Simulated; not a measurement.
Reaction (homolysis of the O–Si bond): `CN([SiH3])[SiH2]O` → `[OH]`• + `CN([SiH2])[SiH3]`•

Gas-phase electronic energies from the program, PBE0-D4/def2-TZVP geometries. CCSD(T)/CBS is the MP2 limit (def2-TZVPP, def2-QZVPP) plus CCSD(T) − MP2 in def2-TZVPP, frozen cores. This one scheme is used for every species. DFT in def2-TZVPP. Open shells (•) are unrestricted, without spin–orbit coupling. Each species was taken in one conformer, which may not be the lowest.

| level | ΔE (eV) |
| --- | --- |
| ωB97X-V | 5.67 |
| PBE0 | 5.43 |
| CCSD/def2-TZVPP | 5.52 |
| CCSD(T)/def2-TZVPP | 5.61 |
| HF/def2-QZVPP | 4.30 |
| MP2/def2-QZVPP | 6.05 |
| SCS-MP2/def2-QZVPP | 5.92 |
| HF/CBS(def2) | 4.30 |

Question: What does CCSD(T)/CBS give? (Best estimate.)

Answer: Computed: +5.78 eV. The listed levels differ from it by -0.11, -0.35, -0.26, -0.17, -1.48, 0.27, 0.14, -1.48 eV.

Largest T1 diagnostic among the species: 0.015.

The D4 term adds +0.06 eV with B3LYP and +0.03 eV with PBE0; it sums over pairs of atoms, weighted by their polarisabilities, and B3LYP, whose exchange is more repulsive, gets the larger term. In def2-TZVPP, CCSD(T) changes the Hartree–Fock value by +1.33 eV (the triples alone add +0.09 eV) and MP2 changes it by +1.66 eV; breaking electron pairs costs correlation energy, which Hartree–Fock lacks. From PBE to PBE0 (25 % exact exchange), in def2-TZVPP and without D4, ΔE moves by −0.04 eV: exact exchange takes away binding that semilocal exchange gives to molecules.

B3LYP here is the variant with VWN-RPA as its local correlation; programs differ in this.

CCSD(T)/CBS has its own doubt, a few kJ/mol and more with outer-core shells, so smaller differences from it don't rank the levels.

Wall times of runs on species here (2 to 12 atoms): CCSD(T)/def2-QZVPP single point, 2.7 s on 2 threads; PBE0-D4/def2-TZVP vibrational analysis (2 runs), 2.7 s to 1.7 min each on 2 to 4 threads. The processor was AMD EPYC 7R13 (where recorded). Some hosts were shared, so the times are rough. The program was a development build.
